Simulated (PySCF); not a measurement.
Isomers of C5H7FOSi, one GFN2-xTB conformer each. Single-point energies are computed at PBE0/pcSseg-1 (PySCF, gas phase, no added dispersion term), electronic only.

Question: Rank them by PBE0/pcSseg-1 energy, lowest first (kcal/mol).
A. `[CH:1]#[C:2][C@@H:3]1[CH2:4][CH2:5][O:6][Si@H:7]1[F:8]` with C2–C3–C4–C5 -88°, C3–C4–C5–O6 -39°, C4–C5–O6–Si7 28°, C5–O6–Si7–F8 -123°
B. `[F:1]/[CH:2]=[CH:3]/[CH:4]=[C:5]1/[CH2:6][O:7][SiH2:8]1` with C2–C3–C4–C5 180°
C. `[F:1][C:2]1=[CH:3][SiH2:4][O:5][CH:6]=[CH:7][CH2:8]1` with C2–C3–Si4–O5 -41°, C3–Si4–O5–C6 13°, Si4–O5–C6–C7 26°, C6–C7–C8–C2 -65°
D. `[CH2:1]=[CH:2][C:3](=[O:4])[Si@@H:5]([F:6])[CH:7]=[CH2:8]` with C1–C2–C3–O4 5°, C2–C3–Si5–F6 6°, C3–Si5–C7–C8 33°
E. `[CH2:1]=[C:2]1[CH2:3][C:4](=[O:5])[Si@@H:6]1[CH2:7][F:8]` with C4–Si6–C7–F8 -172°
F. `[CH:1]#[C:2][C@:3]([F:4])([CH:5]=[CH2:6])[SiH2:7][OH:8]` with C2–C3–C5–C6 133°, C2–C3–Si7–O8 -175°, C3–Si7–O8–H 40°
G. `[CH:1]#[C:2][C:3](=[O:4])[C@H:5]([SiH3:6])[CH2:7][F:8]` with C2–C3–C5–Si6 -84°, C3–C5–C7–F8 162°
H. `[F:1][C:2]1=[CH:3][C@@H:4]([O:5][SiH3:6])[CH:7]=[CH:8]1` with C3–C4–O5–Si6 160°

Answer: A (0.0), D (18.2), C (24.9), H (43.4), B (48.4), E (61.7), F (65.8), G (78.2).

As drawn, the lowest has an Si–O bond and an Si–F bond, which the highest lacks; the highest has a C=O bond, which the lowest lacks. GFN2-xTB itself gives, in the same order: 0.0, 53.4, 20.0, 19.5, 43.9, 84.0, 63.2, 78.7. Both levels put the same isomer lowest; measured from each level's own lowest isomer, the values differ by up to 35.2 kcal/mol (C=CC(=O)[Si@@H](F)C=C: 53.4 against 18.2).

Which frontier levels, dipoles and rotational constants go with these structures?

```
                  SMILES  HOMO (eV, PBE0/pcSseg-1)  LUMO (eV)  dipole (D)       A, B, C (MHz)
   C#C[C@@H]1CCO[Si@H]1F                     -7.65       0.66        2.10    2619, 1436, 1140
   C=CC(=O)[Si@@H](F)C=C                     -7.05      -2.32        0.75   2397, 1218, 901.3
       FC1=C[SiH2]OC=CC1                     -6.85      -0.43        0.70    2660, 1569, 1081
FC1=C[C@@H](O[SiH3])C=C1                     -6.76      -1.33        1.95  5383, 859.0, 783.7
    F/C=C/C=C1/CO[SiH2]1                     -6.73      -1.17        1.27  5285, 672.9, 603.5
    C=C1CC(=O)[Si@@H]1CF                     -6.78      -1.89        1.77   2209, 1285, 877.9
  C#C[C@](F)(C=C)[SiH2]O                     -7.46      -0.26        0.75    2089, 1486, 1094
 C#CC(=O)[C@H]([SiH3])CF                     -8.04      -1.96        2.84   2587, 1113, 925.4
```

Timing: 8 timed runs behind this (PBE0/pcSseg-1 NMR shielding; inputs of 15 atoms) needed 44 s to 1.8 min of wall time each (median 54 s), on one thread of various Arm Neoverse and Intel Xeon processors (where recorded). Some hosts were shared with other jobs.
